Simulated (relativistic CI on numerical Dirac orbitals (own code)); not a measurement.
What each ingredient does to the levels of Pa62+

Base calculation: Dirac-Coulomb-Breit CI, KLI orbitals optimised for each configuration, model QED (radiative potential, 1s self-energy scaled to tabulated hydrogen-like ionisation energies), unscaled Slater integrals.

Configurations in the expansion (outside the closed core [Ar]): 3d10.4s, 3d10.4p, 3d10.4d, 3d10.4f, 3d10.5s, 3d10.5p, 3d10.5d, 3d10.5f, 3d10.5g, 3d9.4p2, 3d9.4s2, 3d10.6s, 3d8.4s.4p2, 3d10.6p, 3d9.4p.4d, 3d10.6d, 3d10.6f, 3d9.4p.4f, 3d9.4s.4p, 3d8.4s.4d2, 3d9.4d2, 3d10.7s, 3d9.4d.4f, 3d8.4s.4f2, 3d9.4s.4d, 3d9.4f2, 3d10.8s, 3d9.4s.4f, 3d8.4s2.4p, 3d9.4s.5s, 3d8.4s2.4d, 3d9.4s.5p, 3d8.4s2.4f, 3d9.4s.5d, 3d8.4s.4p.4d, 3d9.4s.5f. Levels of other configurations are missing.

The lowest level and the first level of each name with at least 55 % of one term (blank where a level has no safe partner in the second run):

```csv
Level,Base (eV),Shift (eV)
3d10.4s 2S_1/2,0.00,0.00
3d10.4p 2P°_1/2,145.46,+0.08
3d10.4p 2P°_3/2,450.06,+0.08
3d10.4d 2D_3/2,658.67,+0.18
3d10.4d 2D_5/2,721.44,+0.18
3d10.4f 2F°_5/2,940.37,-0.49
3d10.4f 2F°_7/2,958.95,-0.49
3d10.5s 2S_1/2,1771.66,-0.18
3d10.5p 2P°_1/2,1842.04,-0.14
3d10.5p 2P°_3/2,1986.95,-0.14
3d10.5d 2D_3/2,2087.58,-0.11
3d10.5d 2D_5/2,2118.37,-0.11
3d10.5f 2F°_5/2,2216.41,-0.45
3d10.5f 2F°_7/2,2226.81,-0.45
3d10.5g 2G_7/2,2280.10,+0.45
3d10.5g 2G_9/2,2284.68,+0.45
3d9.4s2 2D_5/2,2607.70,+1.55
3d10.6s 2S_1/2,2661.34,+0.01
3d10.6p 2P°_1/2,2700.66,0.00
3d10.6p 2P°_3/2,2780.96,0.00
3d9.4s2 2D_3/2,2786.49,+1.55
3d10.6d 2D_3/2,2837.06,+0.03
```

At this charge energies of transitions that change n are usually good to better than 1 %, and those within a shell (Δn = 0) to a few per cent.

**Question.** One thing was changed in a second run, which moved the levels as shown. Which?
A. configuration mixing switched off
B. Breit term removed
C. QED terms removed
D. P86 correlation estimate

**Answer.** D. P86 correlation estimate. A correlation estimate moves all levels of a configuration together before mixing; mixed levels move by a weighted share.

LS names give the leading component of a level, which can be under half, so a name can repeat, a term be missing and a line seem to break the LS rules.

Run times: two timed runs behind this took 4.6 s of wall time each, on one thread (processor not recorded).
